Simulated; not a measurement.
Reactions of CH6F2Si2 (`F[SiH2]C[SiH2]F`).

Computed with an electronic-structure code on PBE0-D4/def2-TZVP structures; ΔE is electronic, products minus reactants. CCSD(T)/CBS is the MP2 limit (def2-TZVPP, def2-QZVPP) plus CCSD(T) − MP2 in def2-TZVPP, frozen cores. This one scheme is used for every species. DFT in def2-TZVPP. B3LYP here is the variant with VWN-RPA as its local correlation; programs differ in this. For Ge outer-core shells are correlated without core-valence functions, which leaves a few kJ/mol of doubt a bond. Scalar relativity is left out up to krypton. One conformer a species, not always the lowest.

| reaction | CCSD(T)/CBS(def2) (kcal/mol) |
| --- | --- |
| `F[SiH2]C[SiH2]F` + `[BH2][GeH2][OH]` → `[BH2][GeH2][O][SiH2]F` + `C[SiH2]F` | -28.4 |
| `F[SiH2]C[SiH2]F` + `O[SiH](O)F` → `O[Si](O)(F)[SiH2]F` + `C[SiH2]F` | ? |
| `F[SiH2]C[SiH2]F` + `O[SiH2]F` → `F[SiH2]O[SiH2]F` + `C[SiH2]F` | ? |
| `F[SiH2]C[SiH2]F` + `F[SiH]1CC1` → `F[SiH2]C[SiH3]` + `F[C@H]1C[Si@@H]1F` | 58.1 |
| `F[SiH2]C[SiH2]F` + `[SH][GeH3]` → `F[SiH2][S][GeH3]` + `C[SiH2]F` | -15.4 |
| `F[SiH2]C[SiH2]F` + `O[SiH3]` → `F[SiH2]O[SiH3]` + `C[SiH2]F` | -29.0 |
| `F[SiH2]C[SiH2]F` + `C=C(S)S` → `C=C(S)S[SiH2]F` + `C[SiH2]F` | -13.3 |
| `F[SiH2]C[SiH2]F` + `Cl[C@H]1O[C@@H]1Cl` → `F[SiH2]C[SiH2]Cl` + `F[C@H]1O[C@@H]1Cl` | ? |
| `F[SiH2]C[SiH2]F` + `BNB` → `BN(B)[SiH2]F` + `C[SiH2]F` | -8.6 |
| `F[SiH2]C[SiH2]F` + `O[SiH2]O` → `O[SiH](O)C[SiH2]F` + `F[SiH3]` | -2.9 |

(1) Fill in the missing values. (Estimate.)

Largest T1 diagnostic: 0.013, for `C=C(S)S[SiH2]F`.

Answers

(1) Computed: `F[SiH2]C[SiH2]F` + `O[SiH](O)F` → `O[Si](O)(F)[SiH2]F` + `C[SiH2]F`: +7.9 kcal/mol; `F[SiH2]C[SiH2]F` + `O[SiH2]F` → `F[SiH2]O[SiH2]F` + `C[SiH2]F`: -28.4 kcal/mol; `F[SiH2]C[SiH2]F` + `Cl[C@H]1O[C@@H]1Cl` → `F[SiH2]C[SiH2]Cl` + `F[C@H]1O[C@@H]1Cl`: +9.9 kcal/mol.

Wall-clock times of runs on species here (5 to 13 atoms): PBE0-D4/def2-TZVPP single point (25 runs), 0.55 to 16 s each on 2 to 4 threads, plus one NVIDIA H100 GPU for one of the runs; PBE0-D4/def2-TZVP vibrational analysis (22 runs), 7.5 s to 4.1 min each on 2 to 4 threads. They ran on various AMD EPYC, Arm Neoverse and Intel Xeon processors (where recorded). Some hosts and some GPUs were shared with other jobs. The program was a development build.
